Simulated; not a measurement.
Reactions of CH9AlOSi2 (`[CH3][AlH][O][SiH2][SiH3]`).

Program: an electronic-structure code. Geometries: PBE0-D4/def2-TZVP. ΔE: electronic, gas phase. CCSD(T)/CBS adds triple-zeta CCSD(T) − MP2 to the extrapolated MP2 energy (def2 sets, frozen cores). This one scheme is used for every species. DFT in def2-TZVPP. def2 core potentials past Kr. For I outer-core shells are correlated without core-valence functions, which leaves a few kJ/mol of doubt a bond. Each species was taken in one conformer, which may not be the lowest.

```
                                                                                 reaction  MP2/CBS(def2) (kJ/mol)  r2SCAN-D4 (kJ/mol)
     `[CH3][AlH][O][SiH2][SiH3]` + `O[SiH2]S` → `[SiH3][SiH2]O[SiH2]S` + `[CH3][AlH][OH]`                       4                   6
        `[CH3][AlH][O][SiH2][SiH3]` + `O[SiH3]` → `[CH3][AlH][O][SiH3]` + `O[SiH2][SiH3]`                       2                   1
`[CH3][AlH][O][SiH2][SiH3]` + `OB(O)[SiH3]` → `OB([SiH3])O[SiH3]` + `[CH3][AlH][O][SiH3]`                    -113                 -97
            `[CH3][AlH][O][SiH2][SiH3]` + `BNCC` → `BN([SiH3])CC` + `[CH3][AlH][O][SiH3]`                     -49                 -28
                    `[CH3][AlH][O][SiH2][SiH3]` + HI → `[SiH3][SiH2]I` + `[CH3][AlH][OH]`                       2                  13
                   `[CH3][AlH][O][SiH2][SiH3]` + H₂O → `O[SiH2][SiH3]` + `[CH3][AlH][OH]`                      28                  23
```

Question: Give the CCSD(T)/CBS values in the same order. (Best estimate.)

Answer: Computed: 5, 2, -104, -39, 11, 28 kJ/mol.

Largest T1 diagnostic: 0.014, for `OB([SiH3])O[SiH3]`.

Wall times of runs on species here (2 to 15 atoms): PBE0-D4/def2-TZVPP single point (14 runs), 0.2 to 7 s each; PBE0-D4/def2-TZVP vibrational analysis (11 runs), 0.8 s to 7.2 min each. They ran on 2 to 4 threads of various AMD EPYC and Arm Neoverse processors (where recorded). Some hosts were shared with other jobs. The program was a development build.
